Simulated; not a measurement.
Species: Rn XXVI. Configuration: [Kr] 4d10 4f14 5d1 (not the ground configuration). All-electron calculation, scalar-relativistic Kohn-Sham, r2SCAN, spin-polarised, spherical densities, finite nucleus; open shells are filled with parallel spins first (spin-orbit coupling, left out, can overturn this in heavy ions); meta-GGA in the generalised Kohn-Sham scheme; Fermi nuclear charge, rms radius 5.6915 fm. Program: a radial shooting solver on a logarithmic mesh with Libxc functionals.

X-ray form factor f0, the Fourier transform of the density (f0(0) = 61):

| sin(theta)/lambda (1/angstrom) | f0 (electrons) |
|---|---|
| 0.05 | 60.876 |
| 0.1 | 60.506 |
| 0.15 | 59.898 |
| 0.2 | 59.067 |
| 0.25 | 58.028 |
| 0.3 | 56.803 |
| 0.4 | 53.888 |
| 0.5 | 50.522 |
| 0.6 | 46.898 |
| 0.8 | 39.540 |
| 1 | 32.815 |
| 1.25 | 26.047 |
| 1.5 | 21.253 |
| 2 | 16.006 |

The run behind this took 0.28 s on one thread (processor not recorded).
